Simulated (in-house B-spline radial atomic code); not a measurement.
Binding energies in Cf

NIST's tabulated ground configuration is [Rn] 5f10 7s2; each binding energy is the energy of the ion with one electron taken from that subshell, relaxed, less that of the parent. All numbers are computed (Dirac-Hartree-Fock, average of configuration; Fermi nucleus of rms radius 5.84348 fm) with a radial B-spline atomic code at the basis-set limit, not measured. Energies include first-order Breit, QED and recoil terms.

| subshell | X-ray name | binding energy (eV) | -ε (eV) | relaxation (eV) |
| --- | --- | --- | --- | --- |
| 1s | K | 134940 | 135975.3 | 114.1 |
| 2s | L1 | 26023.8 | 26226.1 | 69.7 |
| 2p1/2 | L2 | 25112.1 | 25322.0 | 76.0 |
| 2p3/2 | L3 | 19909.9 | 20050.6 | 68.6 |
| 3s | M1 | 6772.7 | 6842.8 | 41.5 |
| 3p1/2 | M2 | 6358.6 | 6430.0 | 43.3 |
| 3p3/2 | M3 | 5130.3 | 5184.0 | 39.1 |
| 3d3/2 | M4 | 4490.3 | 4543.9 | 43.1 |
| 3d5/2 | M5 | 4253.5 | 4302.5 | 41.8 |
| 4s | N1 | 1825.2 | 1854.1 | 21.6 |
| 4p1/2 | N2 | 1634.2 | 1662.9 | 21.8 |
| 4p3/2 | N3 | 1301.1 | 1323.8 | 19.6 |
| 4d3/2 | N4 | 1000.2 | 1022.1 | 20.1 |
| 4d5/2 | N5 | 940.4 | 960.8 | 19.4 |
| 5s | O1 | 426 | 438.3 | 10.5 |
| 5p1/2 | O2 | 346.7 | 358.4 | 10.2 |
| 5p3/2 | O3 | 263.6 | 273.0 | 8.8 |
| 5d3/2 | O4 | 145.5 | 153.5 | 7.8 |
| 5d5/2 | O5 | 133 | 140.4 | 7.4 |
| 6s | P1 | 64.12 | 67.48 | 3.03 |
| 6p1/2 | P2 | 38.67 | 41.61 | 2.71 |
| 6p3/2 | P3 | 25.27 | 27.27 | 1.96 |
| 5f | - | 6.73 | 11.00 | 4.42 |
| 7s | - | 5.19 | 5.41 | 0.20 |

Relaxation = -ε minus the binding energy without Breit, QED and recoil terms.

Emission lines follow as differences of binding energies, with λ = 12398.42 eV·Å / E:

```csv
line,holes,energy (eV),wavelength (Å)
K-L3,1s → 2p3/2,115029.6,0.10778
K-L2,1s → 2p1/2,109827.4,0.11289
K-M3,1s → 3p3/2,129809.2,0.095513
L3-M5,2p3/2 → 3d5/2,15656.4,0.79191
L2-M4,2p1/2 → 3d3/2,20621.8,0.60123
L1-M3,2s → 3p3/2,20893.5,0.59341
L3-M1,2p3/2 → 3s,13137.2,0.94376
L2-N4,2p1/2 → 4d3/2,24111.9,0.5142
```

What screening constant σ does Moseley's law, E = (3/4)·13.6057 eV·(Z - σ)², need for K-L3?

σ = -8.17.

Moseley's non-relativistic formula needs a falling, then negative, screening constant for heavy elements, because relativity binds the 1s electron more strongly than the formula allows.

What does it cost to remove both a 3p3/2 and a 5p1/2 electron?

5501.2 eV, which is 24.17 eV more than the two single binding energies together.

What does it cost to remove both a 2p1/2 and a 3p3/2 electron?

30379 eV, which is 136.2 eV more than the two single binding energies together.

What does it cost to remove both a 5s and a 5f electron?

447.94 eV, which is 15.21 eV more than the two single binding energies together.

Timing: 40 timed runs behind this took 2 to 2.6 s of wall time each (median 2.2 s), on one thread (processor not recorded).
